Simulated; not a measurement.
**Ligand exchange: C4H10BF + C2H8OSi → C4H11BO + C2H7FSi**

Species: C4H10BF `CCB(F)CC`, singlet; C2H8OSi `CC[SiH2]O`, singlet; C4H11BO `CCB(O)CC`, singlet; C2H7FSi `CC[SiH2]F`, singlet. The partners trade F for OH: B–F and Si–OH bonds give way to B–OH and Si–F.

Shapes, held fixed at every level: PBE0-D4/def2-TZVP. Flexible molecules stand in one conformer, not always the lowest. Programs: an electronic-structure code. Electronic energies: no zero-point or thermal term.

| level | kind | ΔE (kJ/mol) | less CCSD(T)/CBS estimate |
| --- | --- | --- | --- |
| PBE0-D4/def2-TZVPP | global hybrid | -28.3 | +2.8 |
| r2SCAN0-D4/def2-TZVPP | global hybrid | -26.5 | +4.6 |
| B2PLYP/def2-TZVPP | double hybrid | -28.1 | +3.0 |
| MP2/def2-SVP | perturbation theory | -34.7 | -3.6 |
| MP2/def2-TZVPP | perturbation theory | -31.9 | -0.8 |
| CCSD(T)/def2-SVP | coupled cluster or CI | -34.1 | -3.0 |
| CCSD(T)/def2-TZVPP | coupled cluster or CI | -30.3 | +0.8 |
| CCSD(T)/CBS estimate | coupled cluster or CI | -31.1 | 0.0 |

The highest level, CCSD(T)/CBS estimate, gives ΔE = -31.1 kJ/mol; the levels span -34.7 to -26.5. The column of differences is taken from that level and isn't an error. No measured value is set beside it here. The CBS estimate extrapolates MP2 from def2-TZVPP and def2-QZVPP and adds CCSD(T) − MP2 in the triple-zeta set, cores frozen.

Timing: 23 of the runs behind this (inputs of 11 to 17 atoms) took 1.3 s to 7.4 min of wall time each (median 4.7 s), on 2 to 8 threads of various AMD EPYC and Intel Xeon processors, plus one NVIDIA H100 GPU for 2 of the runs. The hosts and some GPUs were shared with other jobs. The program was a development build.
